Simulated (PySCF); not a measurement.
**Steps of a relaxation of Tb(Cp)(CH3)2**

Tb(Cp)(CH3)2 (singlet in the valence; each metal's 4f electrons, 8 of them, lie in its core potential, out of spins and levels). PySCF 2.14.0, RKS PBE0, Tb lcecp-1-SVP with ECP54, C def2-SVP, H def2-SVP; non-relativistic Hamiltonian with scalar-relativistic core potentials where named; density fitting; no spin-orbit coupling. Origin of the start: template. Columns: position (Å) and force (eV/Å). Energies are counted from the last step; some of the 16 steps are shown. Forces carry noise of the integration grid, about 0.01 to 0.03 eV/Å.

Run from Python with OMP_NUM_THREADS=4. Where DIIS fails, smearing, a level shift and second-order steps follow.
It took 3.4 min on 4 threads of Arm Neoverse V2, with other jobs on the host, from the converged density of the start.

```xyz
19
step 0  E = 0.394 eV
Tb    0.0000    0.0000   -0.3855     0.00    0.01   -3.25
C     0.0000    1.2100    1.8932     0.00   -0.34    0.34
C    -1.1508    0.3739    1.8932     0.14   -0.17    0.69
C    -0.7112   -0.9789    1.8932     0.04    0.34    0.50
C     0.7112   -0.9789    1.8932    -0.04    0.34    0.50
C     1.1508    0.3739    1.8932    -0.14   -0.17    0.69
H     0.0000    2.3000    1.9432     0.00    0.02   -0.05
H    -2.1874    0.7107    1.9432     0.01   -0.02   -0.09
H    -1.3519   -1.8607    1.9432    -0.02    0.00   -0.07
H     1.3519   -1.8607    1.9432     0.02    0.00   -0.07
H     2.1874    0.7107    1.9432    -0.01   -0.02   -0.09
C     1.8277    0.0000   -2.0185    -0.67    0.00    1.33
H     1.7563    0.8900   -2.6438     0.08    0.35   -0.39
H     2.7833    0.0000   -1.4943     0.67    0.00   -0.09
H     1.7563   -0.8900   -2.6438     0.08   -0.35   -0.39
C    -1.8277    0.0000   -2.0185     0.67    0.00    1.33
H    -1.7563   -0.8900   -2.6438    -0.08   -0.35   -0.39
H    -2.7833    0.0000   -1.4943    -0.67    0.00   -0.09
H    -1.7563    0.8900   -2.6438    -0.08    0.35   -0.39
```

```xyz
19
step 5  E = 0.013 eV
Tb    0.0000    0.0028   -0.5181     0.00    0.00    0.01
C     0.0000    1.2035    1.9127     0.00   -0.01   -0.04
C    -1.1492    0.3710    1.9283     0.02   -0.01   -0.03
C    -0.7108   -0.9726    1.9224     0.01    0.02   -0.04
C     0.7108   -0.9726    1.9224    -0.01    0.02   -0.04
C     1.1492    0.3710    1.9283    -0.02   -0.01   -0.03
H     0.0000    2.2947    1.9498     0.00    0.01    0.01
H    -2.1865    0.7064    1.9408    -0.01    0.00    0.01
H    -1.3532   -1.8542    1.9494    -0.01   -0.01    0.01
H     1.3532   -1.8542    1.9494     0.01   -0.01    0.01
H     2.1865    0.7064    1.9408     0.01    0.00    0.01
C     1.9196    0.0000   -1.9634    -0.02    0.00    0.00
H     1.8625    0.8788   -2.6399     0.00    0.02    0.00
H     2.9492   -0.0056   -1.5671     0.04    0.00    0.06
H     1.8552   -0.8743   -2.6451     0.00   -0.02    0.00
C    -1.9196    0.0000   -1.9634     0.02    0.00    0.00
H    -1.8552   -0.8743   -2.6451     0.00   -0.02    0.00
H    -2.9492   -0.0056   -1.5671    -0.04    0.00    0.06
H    -1.8625    0.8788   -2.6399     0.00    0.02    0.00
```

```xyz
19
step 10  E = 0.002 eV
Tb    0.0000    0.0006   -0.5576     0.00    0.00    0.00
C     0.0000    1.2027    1.8495     0.00    0.02    0.05
C    -1.1490    0.3705    1.8688    -0.01    0.01    0.03
C    -0.7108   -0.9722    1.8644    -0.01   -0.02    0.04
C     0.7108   -0.9722    1.8644     0.01   -0.02    0.04
C     1.1490    0.3705    1.8688     0.01    0.01    0.03
H     0.0000    2.2938    1.8968     0.00    0.00   -0.02
H    -2.1865    0.7061    1.8949     0.01    0.00   -0.02
H    -1.3535   -1.8535    1.9067     0.00    0.00   -0.02
H     1.3535   -1.8535    1.9067     0.00    0.00   -0.02
H     2.1865    0.7061    1.8949    -0.01    0.00   -0.02
C     1.9786    0.0010   -1.9166     0.06    0.01   -0.05
H     1.9860    0.8852   -2.5904     0.02   -0.03    0.02
H     2.9688   -0.0123   -1.4213    -0.05    0.00   -0.03
H     1.9687   -0.8732   -2.6032     0.02    0.03    0.02
C    -1.9786    0.0010   -1.9166    -0.06    0.01   -0.05
H    -1.9687   -0.8732   -2.6032    -0.02    0.03    0.02
H    -2.9688   -0.0123   -1.4213     0.05    0.00   -0.03
H    -1.9860    0.8852   -2.5904    -0.02   -0.03    0.02
```

Problem. Where does the relaxation end?

Solution. It converges at step 15 in Cs:
```xyz
19
step 15  E = 0
Tb    0.0000   -0.0023   -0.5679
C     0.0000    1.2033    1.8425
C    -1.1490    0.3709    1.8610
C    -0.7108   -0.9723    1.8585
C     0.7108   -0.9723    1.8585
C     1.1490    0.3709    1.8610
H     0.0000    2.2946    1.8790
H    -2.1865    0.7061    1.8756
H    -1.3537   -1.8536    1.8915
H     1.3537   -1.8536    1.8915
H     2.1865    0.7061    1.8756
C     2.0001    0.0008   -1.9103
H     2.0376    0.8865   -2.5786
H     2.9700   -0.0155   -1.3789
H     2.0189   -0.8708   -2.5978
C    -2.0001    0.0008   -1.9103
H    -2.0189   -0.8708   -2.5978
H    -2.9700   -0.0155   -1.3789
H    -2.0376    0.8865   -2.5786
```

Problem. How did the contacts change?

Solution. 
```json
{"contact": "Tb1–C4 (Cp)", "start (Å)": "2.580", "end (Å)": "2.708"}
{"contact": "Tb1–C12 (CH3)", "start (Å)": "2.451", "end (Å)": "2.409"}
{"contact": "Tb1–C16 (CH3)", "start (Å)": "2.451", "end (Å)": "2.409"}
{"contact": "Tb1–C2 (Cp)", "start (Å)": "2.580", "end (Å)": "2.695"}
```


No frequency check is given that shows the relaxed geometry to be a minimum. An lcecp potential fixes the number of 4f electrons, so in runs with it no electron can move into or out of that shell.
